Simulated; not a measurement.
Consider the ligand exchange at a Ge–F bond: `[CH3][Ge]([F])([F])[Cl]` + NH₃ → `[CH3][Ge]([NH2])([F])[Cl]` + H–F.

Program: an electronic-structure code. Geometries: PBE0-D4/def2-TZVP. ΔE: electronic, gas phase. CCSD(T)/CBS is the MP2 limit (def2-TZVPP, def2-QZVPP) plus CCSD(T) − MP2 in def2-TZVPP, frozen cores. This one scheme is used for every species. DFT in def2-TZVPP. For Ge outer-core shells are correlated without core-valence functions, which leaves a few kJ/mol of doubt a bond. Scalar relativity is left out up to krypton. One conformer a species, not always the lowest.

| species | CAM-B3LYP energy (Eh) |
| --- | --- |
| `[CH3][Ge]([F])([F])[Cl]` | -2777.13517 |
| NH₃ | -56.55755 |
| `[CH3][Ge]([NH2])([F])[Cl]` | -2733.20324 |
| H–F | -100.46747 |

**Question.** Work out ΔE.

**Answer.** ΔE = (-2733.20324) + (-100.46747) − (-2777.13517) − (-56.55755) = 0.02201 Eh = +0.60 eV. CCSD(T)/CBS gives +0.46 eV.

**Question.** What do rigid-rotor, harmonic-oscillator terms from PBE0-D4/def2-TZVP frequencies (298.15 K, 1 bar) make of the CCSD(T)/CBS value? (Best estimate.)

**Answer.** Computed: ΔZPE = -0.04 eV, ΔH = +0.43 eV, ΔS = -3 J/(mol·K), ΔG = +0.43 eV.

Largest T1 diagnostic among the species: 0.011.

The D4 term adds −0.06 eV with B3LYP and −0.04 eV with PBE0; it sums over pairs of atoms, weighted by their polarisabilities, and B3LYP, whose exchange is more repulsive, gets the larger term. From BLYP to BHLYP (50 % exact exchange), in def2-TZVPP and without D4, ΔE moves by −0.05 eV. Leaving LDA and LC-ωPBE aside and taking each functional with its dispersion term where it has one, the values, not all of them listed here, spread over 0.17 eV, from PBE-QIDH to B97M-V. LDA lies −0.09 eV from PBE without D4.

B3LYP here is the variant with VWN-RPA as its local correlation; programs differ in this.

Wall-clock times of runs on species here (2 to 10 atoms): LC-wPBE/def2-TZVPP single point, 0.75 s on 2 threads; CCSD(T)/def2-QZVPP single point (2 runs), 0.75 to 10 s each on 2 threads; MP2/def2-QZVPP single point (2 runs), 20 to 45 s each on 4 threads; CCSD(T)/def2-TZVPP single point (4 runs), 0.25 s to 7.9 min each on 2 to 4 threads. The processor was AMD EPYC 7R13 (where recorded). Some hosts were shared, so the times are rough. The program was a development build.
